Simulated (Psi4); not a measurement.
beryllium atom (Be), singlet.

Input for Psi4:
```
memory 2 GB

molecule mol {
0 1
  Be    0.000000    0.000000    0.000000
}

set basis cc-pvdz
set reference rks

energy('mn15')
print_variables()
```

**Question.** Predict the total energy from MN15/cc-pVDZ (Psi4).

**Answer.** -14.6574 Eh

**Question.** Predict the number of basis functions from MN15/cc-pVDZ.

**Answer.** 14
